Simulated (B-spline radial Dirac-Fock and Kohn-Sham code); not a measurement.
Ac⁷⁺: non-radiative channels of the 2p1/2 vacancy

System: the Ac⁷⁺ ion in the configuration [Xe] 4f14 5d10 6s2 6p2.

Model: one-electron (LDA, Dirac) transition rates at Dirac-Fock energies. Program: a radial finite-basis atomic code. Kinetic energies are configuration averages from the vacuum level; the two-hole energies are estimated from single-hole states.

```tsv
transition	kinetic energy (eV)	width (meV)	share (%)
L2-L3N2	1940.2	238	6.1
L2-L3N3	2137.8	55.3	1.4
L2-L3N4	2385.3	275	7.0
L2-L3N5	2423.5	69.4	1.8
L2-M1M2	9236.5	131	3.4
L2-M2M2	9562.4	128	3.3
L2-M2M3	10317.0	332	8.5
L2-M2M4	10868.2	154	4.0
L2-M2M5	11009.2	232	5.9
L2-M3M4	11604.8	188	4.8
L2-M4M4	12145.5	139	3.6
L2-M4M5	12295.8	568	14.5
L2-M2N3	13349.8	82.3	2.1
L2-M3N2	13895.3	55.7	1.4
L2-M4N5	14925.1	123	3.1
L2-M5N4	15039.2	90.5	2.3
```

The listed channels hold 73 % of the non-radiative rate. Summed by principal shells, of 3.91 eV in all: LMM 50.1 %, LMN 21.3 %, LLN 17.7 %, LMO 4.0 %, LLO 3.4 %, LNN 2.2 %.

Values without a named source are computed, but for edge energies of neutral atoms, which are taken from tables.
